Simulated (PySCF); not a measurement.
Input for PySCF:
```python
from pyscf import gto, scf, dft

mol = gto.M(
    atom='''
Se   -0.05851377    0.13707674    0.36084699
F    -1.11551873   -0.92793009   -0.36031193
F     0.03509549    1.14471031   -0.96107626
F     1.30147527   -0.73462567   -0.04181155
''',
    basis='pcseg-1',
    charge=1,
    verbose=4,
)

mf = dft.RKS(mol)
mf.xc = 'scan'
mf.kernel()
```

Q: Predict the HOMO-LUMO gap from SCAN/pcseg-1 (PySCF).

A: 7.22 eV

Q: Give the total energy at the level SCAN/pcseg-1.

A: -2700.4423 Eh

Q: What is the computed number of basis functions (SCAN/pcseg-1)?

A: 69

Q: Give the HOMO energy at the level SCAN/pcseg-1.

A: -18.20 eV
